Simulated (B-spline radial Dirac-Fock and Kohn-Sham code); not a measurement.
Kohn-Sham estimates against Dirac-Fock for the levels of Bh²⁺

System: Bh²⁺, [Rn] 5f14 6d4 7s1 (predicted ground configuration).

The density-functional columns are spherical, spin-unpolarised Dirac-Kohn-Sham results without Breit or QED terms: −ε is minus the orbital energy of the initial state and ΔSCF the difference of two total energies. The reference in the last column comes from multi-electron Dirac-Fock with separately optimised hole states, Breit and Lamb-shift corrections added in first order. All numbers are from a radial B-spline solver, in eV; a selection of levels is shown. The Kohn-Sham columns are given as differences from the reference. For the 1s level of heavy atoms much of the gap between ΔSCF and the reference is the Breit and QED part, -1273.0 eV here; for other levels the error of the functional can be larger.

```tsv
level	PBE −ε − DF	PBE ΔSCF − DF	LDA −ε − DF	LDA ΔSCF − DF	Dirac-Fock
K	+403.2	+1421.0	+283.8	+1296.7	168862.5
L1	-152.6	+46.3	-174.5	+24.7	33804.3
L2	-47.5	+222.7	-59.7	+210.6	32759.1
L3	-155.4	+27.4	-158.6	+24.4	24476.5
M1	-129.0	-70.0	-134.9	-75.8	9034.3
M2	-97.1	-31.7	-100.0	-34.5	8550.3
M3	-108.8	-57.5	-109.4	-58.0	6554.8
M4	-82.7	-19.6	-82.5	-19.4	5819.8
M5	-88.1	-29.2	-87.8	-28.8	5462.9
N1	-80.5	-55.5	-82.9	-57.9	2563.9
N2	-67.8	-42.3	-68.9	-43.4	2333.9
N3	-66.8	-45.2	-67.6	-45.9	1771.9
N4	-50.9	-28.7	-51.0	-28.7	1416.1
N5	-50.7	-29.3	-50.6	-29.2	1321.0
N6	-28.9	-5.6	-28.4	-5.0	851.9
N7	-29.5	-6.7	-29.0	-6.1	825.2
O1	-35.7	-23.1	-35.5	-22.8	658.0
O2	-29.5	-17.1	-28.9	-16.4	557.6
O3	-31.9	-20.7	-32.1	-20.9	405.8
O4	-21.8	-11.1	-21.8	-11.1	258.2
O5	-21.7	-11.3	-21.8	-11.4	235.9
O6	-7.3	+1.8	-7.1	+2.0	63.97
O7	-7.4	+1.6	-7.2	+1.8	59.97
P2	-8.5	-1.1	-8.1	-0.5	92.78
P3	-7.4	-0.7	-7.0	-0.4	63.75
P4,5	-3.9	+1.4	-3.5	+1.7	25.47
Q1	-2.4	+1.7	-2.1	+2.1	25.18
```

For the outermost level NIST gives 26.7 ± 0.5 eV (semi-empirical); the differences from it are PBE −ε -3.93, PBE ΔSCF +0.19, LDA −ε -3.58, LDA ΔSCF +0.57, Dirac-Fock -1.52 eV.

Values without a named source are computed, but for edge energies of neutral atoms, which are taken from tables.

Time and hardware: one of the runs behind this took 21 s of wall time on one thread of Intel Xeon Platinum 8375C (Ice Lake). The host was shared, so the time is rough.
